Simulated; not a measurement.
Neutral hydrogen, configuration 1s1. All-electron calculation, Dirac Kohn-Sham, PBEsol, spin-unpolarised, spherical densities, finite nucleus; Gaussian nuclear charge, rms radius 0.8783 fm. Program: a radial shooting solver on a logarithmic mesh with Libxc functionals.

Radial electron density D(r) = 4 pi r^2 rho(r):

```
   r/bohr * D(r) (the largest magnitude, 0.49, reaches the edge; | marks zero)
   0.0586 |*
  0.06348 |*
  0.06877 | *
  0.07391 | *
  0.08006 | *
  0.08673 |  *
   0.0932 |  *
    0.101 |  *
   0.1094 |   *
   0.1175 |   *
   0.1273 |    *
   0.1379 |     *
   0.1482 |     *
   0.1606 |      *
    0.174 |       *
   0.1869 |         *
   0.2025 |          *
   0.2194 |           *
   0.2358 |             *
   0.2554 |               *
   0.2767 |                *
   0.2973 |                  *
   0.3221 |                     *
   0.3489 |                       *
   0.3749 |                         *
   0.4062 |                            *
     0.44 |                               *
   0.4729 |                                 *
   0.5122 |                                    *
   0.5549 |                                       *
   0.5963 |                                          *
    0.646 |                                             *
   0.6998 |                                               *
    0.752 |                                                 *
   0.8147 |                                                   *
   0.8825 |                                                     *
   0.9484 |                                                      *
    1.027 |                                                      *
    1.113 |                                                      *
    1.196 |                                                     *
    1.296 |                                                    *
    1.404 |                                                 *
    1.508 |                                               *
    1.634 |                                           *
     1.77 |                                        *
    1.902 |                                    *
    2.061 |                               *
    2.232 |                           *
    2.399 |                       *
    2.599 |                   *
    2.815 |               *
    3.025 |           *
    3.277 |        *
     3.55 |      *
    3.815 |    *
    4.133 |  *
    4.477 | *
    4.812 | *
    5.212 |*
    5.646 |*
    6.068 *
    6.573 *
```

D(r) has 1 maximum, at r = 1.04 bohr.

Time and hardware: the run behind this took 0.05 s of wall time on one thread (processor not recorded).
